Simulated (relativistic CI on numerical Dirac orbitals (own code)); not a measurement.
## Forbidden transitions in Rn⁴⁰⁺

Method of calculation: Dirac-Coulomb-Breit CI, orbitals from a KLI potential per configuration, a model potential for QED, unscaled Slater integrals (own radial code, finite nucleus).

CI space (outside the closed core [Ar] 3d10): 4s²4p⁶4d¹⁰, 4s²4p⁶4d⁹4f, 4s²4p⁵4d¹⁰4f, 4s4p⁶4d¹⁰4f, 4s²4p⁶4d⁹5s, 4s²4p⁶4d⁹5p, 4s²4p⁶4d⁹5d, 4s²4p⁵4d¹⁰5s, 4p⁶4d¹⁰4f², 4p⁶4d⁹4f³, 4p⁵4d¹⁰4f³, 4p⁶4d⁹4f²5s, 4p⁶4d⁹4f²5p, 4p⁶4d⁹4f²5d. Double excitations out of closed p, d and f shells are left out; levels of such configurations are missing from the list, as are those of other unlisted configurations, and high levels can miss mixing partners. These lack a partner that the ground configuration has and come out too high: 4s²4p⁵4d¹⁰5s.

| λ vac (nm) | Lower | Upper | Type | A (s⁻¹) | log gf |
| --- | --- | --- | --- | --- | --- |
| 0.71487 | 4s²4p⁶4d⁹4f ³H°6 [8] | 4p⁶4d⁹4f³ ³K°8 [136] | E2 | 8.01e+05 | -6.98 |
| 0.71613 | 4s²4p⁶4d⁹4f ³H°6 [8] | 4p⁶4d⁹4f³ ⁵K°8 [127] | E2 | 5.36e+05 | -7.15 |
| 0.71865 | 4s²4p⁶4d⁹4f ³H°6 [8] | 4p⁶4d⁹4f³ ⁵L°8 [106] | E2 | 1.64e+05 | -7.67 |
| 1.9055 | 4s²4p⁶4d¹⁰ ¹S0 [1] | 4s²4p⁶4d⁹5s ³D2 [33] | E2 | 8.52e+08 | -3.63 |
| 2.0217 | 4s²4p⁶4d¹⁰ ¹S0 [1] | 4s²4p⁶4d⁹5s ¹D2 [31] | E2 | 9.75e+08 | -3.52 |
| 4.6417 | 4s²4p⁶4d¹⁰ ¹S0 [1] | 4s²4p⁶4d⁹4f ¹D°2 [9] | M2 | 1.33e+05 | -6.67 |
| 28.713 | 4s²4p⁶4d⁹4f ¹D°2 [9] | 4s²4p⁶4d⁹4f ³F°3 [19] | M1 | 8.42e+04 | -5.14 |
| 30.111 | 4s²4p⁶4d⁹4f ³F°3 [6] | 4s²4p⁶4d⁹4f ³G°3 [17] | M1 | 1.16e+05 | -4.96 |
| 30.425 | 4s²4p⁶4d⁹4f ³H°6 [8] | 4s²4p⁶4d⁹4f ¹H°5 [18] | M1 | 3.88e+05 | -4.23 |
| 30.787 | 4s²4p⁶4d⁹4f ³G°4 [7] | 4s²4p⁶4d⁹4f ³G°3 [17] | M1 | 2.89e+05 | -4.54 |
| 31.534 | 4s²4p⁶4d⁹4f ³F°4 [10] | 4s²4p⁶4d⁹4f ³G°4 [20] | M1 | 1.53e+05 | -4.69 |
| 32.408 | 4s²4p⁶4d⁹4f ³F°4 [10] | 4s²4p⁶4d⁹4f ³F°3 [19] | M1 | 1.71e+05 | -4.73 |
| 32.485 | 4s²4p⁶4d⁹4f ³D°2 [5] | 4s²4p⁶4d⁹4f ¹D°2 [15] | M1 | 1.68e+05 | -4.88 |
| 33.434 | 4s²4p⁶4d⁹4f ³G°5 [11] | 4s²4p⁶4d⁹4f ³G°4 [20] | M1 | 2.51e+05 | -4.42 |
| 34.001 | 4s²4p⁶4d⁹4f ³H°5 [4] | 4s²4p⁶4d⁹4f ³H°4 [14] | M1 | 3.30e+05 | -4.29 |
| 34.520 | 4s²4p⁶4d⁹4f ¹D°2 [9] | 4s²4p⁶4d⁹4f ³D°2 [16] | M1 | 1.79e+05 | -4.80 |
| 35.444 | 4s²4p⁶4d⁹4f ³D°3 [12] | 4s²4p⁶4d⁹4f ³F°3 [19] | M1 | 1.47e+05 | -4.71 |
| 35.907 | 4s²4p⁶4d⁹4f ³F°3 [6] | 4s²4p⁶4d⁹4f ¹D°2 [15] | M1 | 1.78e+05 | -4.77 |
| 38.441 | 4s²4p⁶4d⁹4f ³G°5 [11] | 4s²4p⁶4d⁹4f ¹H°5 [18] | M1 | 6.85e+04 | -4.78 |
| 39.610 | 4s²4p⁶4d⁹4f ³G°4 [7] | 4s²4p⁶4d⁹4f ³H°4 [14] | M1 | 5.64e+04 | -4.92 |

Terms are leading LS components. Brackets give the number of a level in order of energy, since labels repeat. The list gives strong lines, with weight on those to low levels, among the lowest 200 of 2548 levels, so that lines to higher ones, which can be the strongest, are missing. Levels whose partners in the same complex of configurations lie outside the list can be far off, and so can their lines. Rates are taken at the computed energies, electric ones in the length gauge.

At this charge energies of transitions that change n are usually good to better than 1 %, and those within a shell (Δn = 0) to a few per cent.

LS names give the leading component of a level, which can be under half, so a name can repeat, a term be missing and a line seem to break the LS rules.

Time and hardware: the calculation behind this took 3 s on one thread of Arm Neoverse N1. The host was shared with other jobs.
